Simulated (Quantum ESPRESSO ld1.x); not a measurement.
Pu V, 90 electrons, occupied as [Rn] 5f4.

Calculated with ld1.x of Quantum ESPRESSO 7.5: Dirac Kohn-Sham, revPBE, spin-unpolarised, spherical densities, point nucleus; open shells are shared between the two j in proportion to 2j + 1.

Energy parts (eV):
total: -807902
kinetic: 1004104
electron-nucleus: -2094966
Hartree: 296500
exchange-correlation: -13540

Orbitals (lengths in bohr, moments of r in powers of bohr):
| orbital | occ. | eigenvalue (eV) | <r^4> | <r^2> | <1/r> | <r> |
|---|---|---|---|---|---|---|
| 1s1/2 | 2 | -122149 | 1.739e-07 | 0.0002456 | 128.1 | 0.01320 |
| 2s1/2 | 2 | -23032.9 | 0.00002336 | 0.003608 | 32.51 | 0.05462 |
| 2p1/2 | 2 | -22217.4 | 0.00001330 | 0.002476 | 32.37 | 0.04412 |
| 2p3/2 | 4 | -17952.6 | 0.00002606 | 0.003640 | 23.36 | 0.05464 |
| 3s1/2 | 2 | -5886.07 | 0.0008302 | 0.02336 | 11.79 | 0.1424 |
| 3p1/2 | 2 | -5517.20 | 0.0007025 | 0.02096 | 11.67 | 0.1336 |
| 3p3/2 | 4 | -4528.83 | 0.001146 | 0.02705 | 9.287 | 0.1525 |
| 3d3/2 | 4 | -3953.39 | 0.0007213 | 0.02024 | 9.190 | 0.1313 |
| 3d5/2 | 6 | -3755.48 | 0.0008287 | 0.02186 | 8.721 | 0.1369 |
| 4s1/2 | 2 | -1550.23 | 0.01667 | 0.1078 | 5.052 | 0.3089 |
| 4p1/2 | 2 | -1383.30 | 0.01690 | 0.1074 | 4.934 | 0.3069 |
| 4p3/2 | 4 | -1122.80 | 0.02629 | 0.1344 | 4.117 | 0.3439 |
| 4d3/2 | 4 | -859.628 | 0.02724 | 0.1330 | 3.939 | 0.3398 |
| 4d5/2 | 6 | -812.086 | 0.03074 | 0.1415 | 3.774 | 0.3507 |
| 4f5/2 | 6 | -465.936 | 0.03155 | 0.1334 | 3.515 | 0.3379 |
| 4f7/2 | 8 | -453.312 | 0.03344 | 0.1376 | 3.454 | 0.3432 |
| 5s1/2 | 2 | -379.887 | 0.2921 | 0.4569 | 2.256 | 0.6393 |
| 5p1/2 | 2 | -314.099 | 0.3476 | 0.4941 | 2.143 | 0.6633 |
| 5p3/2 | 4 | -250.698 | 0.5438 | 0.6177 | 1.838 | 0.7420 |
| 5d3/2 | 4 | -154.637 | 0.8897 | 0.7700 | 1.620 | 0.8237 |
| 5d5/2 | 6 | -145.137 | 1.014 | 0.8216 | 1.558 | 0.8509 |
| 5f5/2 | 1.71429 | -43.4612 | 5.756 | 1.760 | 1.077 | 1.216 |
| 5f7/2 | 2.28571 | -42.2217 | 6.279 | 1.836 | 1.054 | 1.242 |
| 6s1/2 | 2 | -89.1845 | 6.362 | 2.124 | 0.9696 | 1.381 |
| 6p1/2 | 2 | -69.2760 | 9.562 | 2.579 | 0.8708 | 1.519 |
| 6p3/2 | 4 | -57.8418 | 15.57 | 3.293 | 0.7520 | 1.718 |

The highest occupied level is 5f7/2 at -42.222 eV. The density falls to 0.001 e/bohr^3 at r = 3.37 bohr. For comparison, the ionisation energy in NIST's Atomic Spectra Database is 49 eV (theoretical). In exact Kohn-Sham theory the highest level is minus the ionisation energy, but local and semilocal functionals leave it too shallow, through self-interaction and a potential that decays too fast; potentials with the right tail come closer.

Beside tabulated values, note that spin-unpolarised runs miss the spin-polarisation part of the exchange energy of open shells.

The run behind this needed 1 s (wall time) on one thread (processor not recorded).
